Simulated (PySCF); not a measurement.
Two-component Hartree-Fock for Pu⁷⁷⁺ (plutonium, charge +77)

Start: [Ne] 3s2 3p5; 3p1/2 filled at m_j = -1/2, +1/2; 3p3/2 filled at m_j = -1/2, +1/2, +3/2. Calculated with PySCF 2.14 in an even-tempered Gaussian basis (17 s from 31 bohr⁻², ratio 2.4; 15 p from 40 bohr⁻², ratio 2.4; 4 d from 140 bohr⁻², ratio 2.6; 4 f from 210 bohr⁻², ratio 2.6): generalised Hartree-Fock with the X2C-1e Hamiltonian and a Gaussian nucleus; one run each with spin-orbit coupling (SO) switched off, then screened by Boettger's factors.

```csv
spinor shell,electrons,"ε, spin-free (eV)","ε, screened SO (eV)",weight of nominal j (screened SO),"rms radius, screened SO (bohr)"
1s1/2,2,-129569.3,-129475.7,1.000,0.0148
2s1/2,2,-30034.1,-30003.2,1.000,0.0593
2p1/2,2,-26022.4,-29233.4,1.000,0.0495
2p3/2,4,-26022.4,-24892.6,1.000,0.0590
3s1/2,2,-11870.5,-11860.5,1.000,0.144
3p1/2,2,-10712.1,-11559.1,1.000,0.136
3p3/2,3,-10712.1,-10403.2,1.000,0.152
```

```tsv
quantity	spin-free	screened SO
E (hartree)	-21990.07573	-22095.22290
M_J	3/2	3/2
⟨J²⟩	3.750	3.750
⟨L²⟩	2.000	2.142
⟨S²⟩	0.750	0.892
```

Each row is a mean over spinors that exchange with the open shell spreads.

Breit and QED terms are absent; they matter most for the inner s and p1/2 levels.

Densities and radii are taken from the X2C orbitals without a picture-change correction, which distorts them close to the nucleus.

Without spin-orbit coupling the j labels of p, d and f shells carry no meaning; the spin-free column gives the mean over the occupied spinors of each nl shell.
